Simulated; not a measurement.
Task: The roentgenium ion Rg4+ is in [Rn] 5f14 6d7. All-electron calculation, scalar-relativistic Kohn-Sham, LDA (Slater exchange, Perdew-Wang correlation), spin-polarised, spherical densities, finite nucleus; Fermi nuclear charge, rms radius of each element as measured or else 0.836 A^(1/3) + 0.57 fm. Program: a radial shooting solver on a logarithmic mesh with Libxc functionals. Open shells are filled with parallel spins first. One electron is removed from 6d, 6p, 5f, 6s in turn, with full relaxation. Which removal costs least, and what does each cost?

Result: 6d 55.861 eV; 6p 110.58 eV; 5f 122.07 eV; 6s 182.68 eV. The 6d electron leaves first.

Cost: 5 timed runs behind this took 0.4 to 0.46 s of wall time each (median 0.42 s), on one thread (processor not recorded).
